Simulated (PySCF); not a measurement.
Isomers of C7H13O2P, mass 160.065 u with the commonest isotopes. Method used: PBE0/pcSseg-1 in PySCF (dipole) on a GFN2-xTB geometry, gas phase. One conformer each, none proved a minimum here; rigid rotors.

Question: Order these by rotational constant A, smallest first.
A. `[CH3:1]/[CH:2]=[CH:3]/[P@:4](=[O:5])([OH:6])[CH:7]1[CH2:8][CH2:9][CH2:10]1` with C2–C3–P4–O5 1°, C3–P4–O6–H 112°, C3–P4–C7–C8 -169°, P4–C7–C8–C9 100°, C7–C8–C9–C10 12°, C8–C9–C10–C7 -12°, P4–C7–C10–C9 -100°
B. `[CH2:1]=[CH:2][P@:3](=[O:4])([CH2:5][CH3:6])[CH2:7][C:8]([CH3:9])=[O:10]` with C1–C2–P3–O4 3°, C2–P3–C5–C6 73°, C2–P3–C7–C8 179°, P3–C7–C8–C9 89°
C. `[O:1]=[P:2]1([CH:3]2[CH2:4][CH2:5]2)[CH2:6][CH2:7][O:8][CH2:9][CH2:10]1` with O1–P2–C3–C4 -33°, P2–C3–C4–C5 106°, O1–P2–C6–C7 67°, P2–C6–C7–O8 63°, C6–C7–O8–C9 -70°
D. `[CH2:1]=[CH:2][P@@:3]1(=[O:4])[CH2:5][CH2:6][CH2:7][C@@H:8]1[O:9][CH3:10]` with C1–C2–P3–O4 1°, C7–C8–O9–C10 167°, C2–P3–C5–C6 120°, P3–C5–C6–C7 -38°, C5–C6–C7–C8 54°, C6–C7–C8–O9 76°
E. `[CH2:1]=[CH:2][P:3]([CH2:4][CH2:5][CH3:6])[C:7](=[O:8])[O:9][CH3:10]` with C1–C2–P3–C4 29°, C2–P3–C4–C5 -98°, P3–C4–C5–C6 -65°, C2–P3–C7–O8 -129°, P3–C7–O9–C10 176°
F. `[CH2:1]=[CH:2][P@:3](=[O:4])([OH:5])[CH:6]1[CH2:7][CH2:8][CH2:9][CH2:10]1` with C1–C2–P3–O4 -10°, C2–P3–O5–H 112°, C2–P3–C6–C7 -57°, P3–C6–C7–C8 -75°, C6–C7–C8–C9 -33°, C7–C8–C9–C10 12°, C8–C9–C10–C6 13°

Answer: D (1467 MHz), B (1664 MHz), E (1727 MHz), F (1770 MHz), A (1886 MHz), C (2536 MHz).

Question: Order these by rotational constant C, smallest first.
A. `[CH2:1]=[CH:2][P:3]([CH2:4][CH2:5][CH3:6])[C:7](=[O:8])[O:9][CH3:10]` with C1–C2–P3–C4 29°, C2–P3–C4–C5 -98°, P3–C4–C5–C6 -65°, C2–P3–C7–O8 -129°, P3–C7–O9–C10 176°
B. `[O:1]=[P:2]1([CH:3]2[CH2:4][CH2:5]2)[CH2:6][CH2:7][O:8][CH2:9][CH2:10]1` with O1–P2–C3–C4 -33°, P2–C3–C4–C5 106°, O1–P2–C6–C7 67°, P2–C6–C7–O8 63°, C6–C7–O8–C9 -70°
C. `[CH3:1]/[CH:2]=[CH:3]/[P@:4](=[O:5])([OH:6])[CH:7]1[CH2:8][CH2:9][CH2:10]1` with C2–C3–P4–O5 1°, C3–P4–O6–H 112°, C3–P4–C7–C8 -169°, P4–C7–C8–C9 100°, C7–C8–C9–C10 12°, C8–C9–C10–C7 -12°, P4–C7–C10–C9 -100°
D. `[CH2:1]=[CH:2][P@@:3]1(=[O:4])[CH2:5][CH2:6][CH2:7][C@@H:8]1[O:9][CH3:10]` with C1–C2–P3–O4 1°, C7–C8–O9–C10 167°, C2–P3–C5–C6 120°, P3–C5–C6–C7 -38°, C5–C6–C7–C8 54°, C6–C7–C8–O9 76°
E. `[CH2:1]=[CH:2][P@:3](=[O:4])([CH2:5][CH3:6])[CH2:7][C:8]([CH3:9])=[O:10]` with C1–C2–P3–O4 3°, C2–P3–C5–C6 73°, C2–P3–C7–C8 179°, P3–C7–C8–C9 89°
F. `[CH2:1]=[CH:2][P@:3](=[O:4])([OH:5])[CH:6]1[CH2:7][CH2:8][CH2:9][CH2:10]1` with C1–C2–P3–O4 -10°, C2–P3–O5–H 112°, C2–P3–C6–C7 -57°, P3–C6–C7–C8 -75°, C6–C7–C8–C9 -33°, C7–C8–C9–C10 12°, C8–C9–C10–C6 13°

Answer: A (566.4 MHz), C (642.0 MHz), E (696.0 MHz), B (725.3 MHz), D (805.3 MHz), F (830.7 MHz).

Question: Order these by radius of gyration √(Σ m r²/M), smallest first.
A. `[CH2:1]=[CH:2][P@:3](=[O:4])([OH:5])[CH:6]1[CH2:7][CH2:8][CH2:9][CH2:10]1` with C1–C2–P3–O4 -10°, C2–P3–O5–H 112°, C2–P3–C6–C7 -57°, P3–C6–C7–C8 -75°, C6–C7–C8–C9 -33°, C7–C8–C9–C10 12°, C8–C9–C10–C6 13°
B. `[O:1]=[P:2]1([CH:3]2[CH2:4][CH2:5]2)[CH2:6][CH2:7][O:8][CH2:9][CH2:10]1` with O1–P2–C3–C4 -33°, P2–C3–C4–C5 106°, O1–P2–C6–C7 67°, P2–C6–C7–O8 63°, C6–C7–O8–C9 -70°
C. `[CH2:1]=[CH:2][P:3]([CH2:4][CH2:5][CH3:6])[C:7](=[O:8])[O:9][CH3:10]` with C1–C2–P3–C4 29°, C2–P3–C4–C5 -98°, P3–C4–C5–C6 -65°, C2–P3–C7–O8 -129°, P3–C7–O9–C10 176°
D. `[CH2:1]=[CH:2][P@@:3]1(=[O:4])[CH2:5][CH2:6][CH2:7][C@@H:8]1[O:9][CH3:10]` with C1–C2–P3–O4 1°, C7–C8–O9–C10 167°, C2–P3–C5–C6 120°, P3–C5–C6–C7 -38°, C5–C6–C7–C8 54°, C6–C7–C8–O9 76°
E. `[CH3:1]/[CH:2]=[CH:3]/[P@:4](=[O:5])([OH:6])[CH:7]1[CH2:8][CH2:9][CH2:10]1` with C2–C3–P4–O5 1°, C3–P4–O6–H 112°, C3–P4–C7–C8 -169°, P4–C7–C8–C9 100°, C7–C8–C9–C10 12°, C8–C9–C10–C7 -12°, P4–C7–C10–C9 -100°
F. `[CH2:1]=[CH:2][P@:3](=[O:4])([CH2:5][CH3:6])[CH2:7][C:8]([CH3:9])=[O:10]` with C1–C2–P3–O4 3°, C2–P3–C5–C6 73°, C2–P3–C7–C8 179°, P3–C7–C8–C9 89°

Answer: A (2.098 Å), D (2.126 Å), B (2.193 Å), F (2.259 Å), E (2.323 Å), C (2.436 Å).

```tsv
SMILES	point group	Ia (u·Å²)	Ib (u·Å²)	Ic (u·Å²)	κ	μa (D)	μb (D)	μc (D)
C=C[P@](=O)(CC)CC(C)=O	C1	303.74	603.45	726.15	-0.71	1.98	1.49	2.51
C=C[P@@]1(=O)CCC[C@@H]1OC	C1	344.44	475.26	627.53	-0.22	0.37	1.71	3.23
C=C[P@](=O)(O)C1CCCC1	C1	285.51	515.25	608.38	-0.68	0.29	0.71	2.05
O=P1(C2CC2)CCOCC1	Cs	199.26	642.86	696.79	-0.93	0.85	0.00	2.92
C/C=C/[P@](=O)(O)C1CCC1	C1	267.91	672.18	787.19	-0.82	1.19	0.93	1.92
C=CP(CCC)C(=O)OC	C1	292.69	714.89	892.20	-0.76	0.79	1.28	0.11
```

Cost: 6 timed runs behind this (PBE0/pcSseg-1 NMR shielding; inputs of 23 atoms) took 53 s to 4 min of wall time each (median 84 s), on one thread of various Arm Neoverse and Intel Xeon processors (where recorded). Some hosts were shared with other jobs, which can slow a run.
